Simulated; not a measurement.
Species: neutral oxygen. Configuration: [He] 2s2 2p4.

All-electron calculation, scalar-relativistic Kohn-Sham, PW91, spin-unpolarised, spherical densities, point nucleus. Program: a radial shooting solver on a logarithmic mesh with Libxc functionals.

Energy parts (hartree):
total: -75.05506
kinetic: 74.94439
electron-nucleus: -178.13019
Hartree: 36.46294
exchange-correlation: -8.33220

Orbitals (lengths in bohr, moments of r in powers of bohr; <r^-3> diverges for s and p1/2):
| orbital | occ. | eigenvalue (hartree) | <r> | <1/r> | <r^4> | <r^-3> |
|---|---|---|---|---|---|---|
| 1s | 2 | -18.92954 | 0.1995 | 7.636 | 0.007594 | - |
| 2s | 2 | -0.88224 | 1.139 | 1.283 | 5.034 | - |
| 2p | 4 | -0.33482 | 1.264 | 1.107 | 12.51 | 5.142 |

The highest occupied level is 2p at -9.111 eV. Summed over all electrons, <r^2> = 11.81 bohr^2, which gives a Langevin (diamagnetic) susceptibility term of -9.35 x 10^-6 cm^3/mol. For comparison, the ionisation energy in NIST's Atomic Spectra Database is 13.618 eV (measured). In exact Kohn-Sham theory the highest level is minus the ionisation energy, but local and semilocal functionals leave it too shallow, through self-interaction and a potential that decays too fast; potentials with the right tail come closer.

Beside tabulated values, note that spin-unpolarised runs miss the spin-polarisation part of the exchange energy of open shells.

Run time: the calculation behind this took 0.03 s of wall time on one thread (processor not recorded).
